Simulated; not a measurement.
Species: neutral actinium. Configuration: [Rn] 6d1 7s2. All-electron calculation, scalar-relativistic Kohn-Sham, LDA (Slater exchange, Perdew-Wang correlation), spin-unpolarised, spherical densities, point nucleus; hard spherical wall at 2.5 bohr. Program: a radial shooting solver on a logarithmic mesh with Libxc functionals.

Unscreened Slater integrals over Kohn-Sham orbitals (hartree). Empty in this configuration: 7p.

\begin{tabular}{lr}
integral & value \\ \hline
F0(7s,7s) & 0.58217 \\
F0(7s,6d) & 0.57360 \\
G2(7s,6d) & 0.11556 \\
F0(7s,6p) & 0.57682 \\
G1(7s,6p) & 0.079011 \\
F0(7s,6s) & 0.59320 \\
G0(7s,6s) & 0.056211 \\
F0(7s,7p) & 0.58708 \\
G1(7s,7p) & 0.34789 \\
F0(6d,6d) & 0.57331 \\
F2(6d,6d) & 0.30775 \\
F4(6d,6d) & 0.22158 \\
F0(6d,6p) & 0.57673 \\
F2(6d,6p) & 0.31556 \\
G1(6d,6p) & 0.35845 \\
G3(6d,6p) & 0.24187 \\
F0(6d,6s) & 0.58981 \\
G2(6d,6s) & 0.23105 \\
F0(6d,7p) & 0.57809 \\
F2(6d,7p) & 0.27597 \\
G1(6d,7p) & 0.079511 \\
G3(6d,7p) & 0.084502 \\
F0(6p,6p) & 0.58419 \\
F2(6p,6p) & 0.33739 \\
F0(6p,6s) & 0.59933 \\
G1(6p,6s) & 0.40539 \\
F0(6p,7p) & 0.58169 \\
F2(6p,7p) & 0.28764 \\
G0(6p,7p) & 0.054310 \\
G2(6p,7p) & 0.084804 \\
F0(6s,6s) & 0.61822 \\
F0(6s,7p) & 0.59894 \\
G1(6s,7p) & 0.10077 \\
F0(7p,7p) & 0.59308 \\
F2(7p,7p) & 0.28153 \\
\end{tabular}

Derived for the open shells (J is the average intra-shell exchange parameter used in DFT+U). 6d: Racah B = F2/49 - 5 F4/441 = 0.003768 hartree, C = 35 F4/441 = 0.01759 hartree, C/B = 4.67, F4/F2 = 0.720, J = (F2 + F4)/14 = 0.03781 hartree.

Cost: the calculation behind this took 0.17 s of wall time on one thread (processor not recorded).
